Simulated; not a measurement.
A set of 12 reactions (group exchange), with CCSD(T)/CBS values in kJ/mol:

```tsv
reaction	ΔE
`CCC(C)CC(C)C` + `NC=C=O` → `CC(N)=C=O` + `CCCCC(C)C`	-6.7
`[CH3][Zn][CH2]Cl` + `C=N` → `N=CCCl` + `[CH3][ZnH]`	3.0
`O[AsH][SiH3]` + `C[SiH3]` → `C[SiH2][AsH]O` + SiH₄	-5.5
`F/C=[CH]\[GeH2][F]` + `BCSCF` → `BC[S][GeH2][F]` + `F/C=C\CF`	-58.5
`F/C=[CH]\[GeH2][F]` + `BCC#C` → `B[CH2][GeH2][F]` + `C#C/C=C/F`	-25.7
`N#CCF` + `[CH3][GeH3]` → `[CH3][GeH2][C]#N` + `CF`	-62.7
`OBC(F)[SiH3]` + `C/C=N/C` → `C/N=C(\C)[SiH3]` + `OBCF`	15.5
`O[SiH]([SiH3])[AlH][Cl]` + `C=CC` → `C=C[CH2][AlH][Cl]` + `O[SiH2][SiH3]`	-0.5
`CCCCCCCC=O` + CH₃OH → `CCCCCCCO` + `CC=O`	-11.5
`CC[N](CC)[Ge]([F])([O]C)[O]C` + `C=CCCC=C` → `C=C[CH2][Ge]([F])([O]C)[O]C` + `C=CCN(CC)CC`	40.6
`C[O][Zn][Cl]` + `O=C(O)c1cccc(Br)c1` → `[Cl][Zn][Br]` + `COc1cccc(C(=O)O)c1`	-126.7
`C#CC[TeH]` + `CCl` → `ClC[TeH]` + `C#CC`	6.3
```

Isolated molecules relaxed with PBE0-D4/def2-TZVP; ΔE leaves out vibrations. CCSD(T)/CBS adds triple-zeta CCSD(T) − MP2 to the extrapolated MP2 energy (def2 sets, frozen cores). This one scheme is used for every species. Double bonds are as drawn, so ΔE can hold a change between cis and trans. Functionals use def2-TZVPP. B3LYP here is the variant with VWN-RPA as its local correlation; programs differ in this. def2 core potentials past Kr. For As, Br, Ge, Te outer-core shells are correlated without core-valence functions, which leaves a few kJ/mol of doubt a bond. Scalar relativity is left out up to krypton. One conformer a species, not always the lowest.

(1) Give the mean, mean absolute and largest difference (level minus CCSD(T)/CBS, kJ/mol) for: PBE-D4, r2SCAN-D4, PBE0-D4, ωB97X-V, ωB97M-V, PBE, r2SCAN, B3LYP, MP2/def2-TZVPP, CCSD/def2-TZVPP, CCSD(T)/def2-TZVPP, HF/def2-QZVPP, MP2/def2-QZVPP, CCSD/CBS(def2). (Best estimate.)

The largest T1 diagnostic in the set is 0.015, for `C[O][Zn][Cl]` (customary mark 0.02).

CCSD(T)/CBS is a level of theory with its own doubt, and the functionals carry their triple-zeta basis error, so these figures describe this set and don't rank the functionals.

Results:

(1) Computed: 
```json
{"level": "PBE-D4", "mean": "-0.5", "mean absolute": "5.0", "largest": "14.3"}
{"level": "r2SCAN-D4", "mean": "-2.0", "mean absolute": "4.6", "largest": "9.8"}
{"level": "PBE0-D4", "mean": "-1.5", "mean absolute": "4.5", "largest": "11.2"}
{"level": "ωB97X-V", "mean": "-0.2", "mean absolute": "2.9", "largest": "-8.5"}
{"level": "ωB97M-V", "mean": "-1.0", "mean absolute": "3.4", "largest": "-9.1"}
{"level": "PBE", "mean": "-0.7", "mean absolute": "6.4", "largest": "15.3"}
{"level": "r2SCAN", "mean": "-2.1", "mean absolute": "5.1", "largest": "10.2"}
{"level": "B3LYP", "mean": "-0.5", "mean absolute": "5.2", "largest": "-12.7"}
{"level": "MP2/def2-TZVPP", "mean": "0.1", "mean absolute": "4.0", "largest": "14.5"}
{"level": "CCSD/def2-TZVPP", "mean": "0.9", "mean absolute": "1.7", "largest": "3.9"}
{"level": "CCSD(T)/def2-TZVPP", "mean": "0.8", "mean absolute": "1.8", "largest": "6.7"}
{"level": "HF/def2-QZVPP", "mean": "-1.6", "mean absolute": "7.6", "largest": "-28.6"}
{"level": "MP2/def2-QZVPP", "mean": "-0.3", "mean absolute": "3.2", "largest": "-12.9"}
{"level": "CCSD/CBS(def2)", "mean": "0.1", "mean absolute": "1.3", "largest": "-4.2"}
```

Wall-clock times of runs on species here (3 to 27 atoms): PBE-D4/def2-TZVPP single point (47 runs), 0.6 to 11 s each on 2 to 11 threads, plus one NVIDIA H100 GPU for 10 of the runs; r2SCAN-D4/def2-TZVPP single point (47 runs), 1.2 to 11 s each on 2 to 11 threads, plus one NVIDIA H100 GPU for 10 of the runs; wB97X-V/def2-TZVPP single point (47 runs), 1.8 to 19 s each on 2 to 11 threads, plus one NVIDIA H100 GPU for 10 of the runs; MP2/def2-QZVPP single point (35 runs), 5 to 48 s each on 2 to 11 threads, plus one NVIDIA H100 GPU for 10 of the runs; CCSD(T)/def2-QZVPP single point (5 runs), 12 to 87 s each on 2 threads; PBE0-D4/def2-TZVP vibrational analysis (31 runs), 7.5 s to 5.3 min each on 2 to 5 threads, plus one NVIDIA H100 GPU for 2 of the runs. They ran on various AMD EPYC, Arm Neoverse and Intel Xeon processors (where recorded). Some hosts and some GPUs were shared, so the times are rough. The program was a development build.
